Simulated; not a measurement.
Gas-phase electronic energies from the program, PBE0-D4/def2-TZVP geometries. CCSD(T)/CBS adds triple-zeta CCSD(T) − MP2 to the extrapolated MP2 energy (def2 sets, frozen cores). Functionals use def2-TZVPP. B3LYP here is the variant with VWN-RPA as its local correlation; programs differ in this. Elements past krypton have def2 core potentials. For Mg, Sn outer-core shells are correlated without core-valence functions, which leaves a few kJ/mol of doubt a bond. One conformer a species, not always the lowest.

Consider the redistribution: `CC[SiH2][SnH3]` + `[Cl][Mg][Cl]` → `Cl[SiH2][SnH3]` + `C[CH2][Mg][Cl]`.

(1) Is it downhill or uphill in electronic energy at CCSD(T)/CBS, and by how much? (Estimate.)

(2) What do these levels give: r2SCAN-D4, ωB97X-V, B2PLYP, B3LYP, HF/def2-TZVPP, MP2/def2-TZVPP, CCSD(T)/def2-TZVPP, HF/def2-QZVPP, MP2/def2-QZVPP, SCS-MP2/def2-QZVPP, MP2/CBS(def2), CCSD/CBS(def2)? (An estimate is asked.)

Largest T1 diagnostic among the species: 0.012.

## Answers

(1) Computed: Uphill: ΔE = +1.32 eV.

(2) The program gave: r2SCAN-D4 1.37, ωB97X-V 1.35, B2PLYP 1.29, B3LYP 1.25, HF/def2-TZVPP 1.45, MP2/def2-TZVPP 1.33, CCSD(T)/def2-TZVPP 1.32, HF/def2-QZVPP 1.46, MP2/def2-QZVPP 1.33, SCS-MP2/def2-QZVPP 1.33, MP2/CBS(def2) 1.33, CCSD/CBS(def2) 1.34 eV.

From PBE to PBE0 (25 % exact exchange), in def2-TZVPP and without D4, ΔE moves by +0.09 eV. The D4 term adds +0.05 eV with B3LYP and +0.03 eV with PBE0; it sums over pairs of atoms, weighted by their polarisabilities, and B3LYP, whose exchange is more repulsive, gets the larger term.

Wall times of runs on species here (3 to 14 atoms): PBE0-D4/def2-TZVPP single point (4 runs), 0.85 to 3.8 s each on 2 to 4 threads, plus one NVIDIA H100 GPU for one of the runs; PBE0-D4/def2-TZVP vibrational analysis (3 runs), 5.5 s to 2.3 min each on 2 to 4 threads. They ran on various AMD EPYC and Arm Neoverse processors (where recorded). Some hosts and some GPUs were shared, and the program was a development build.
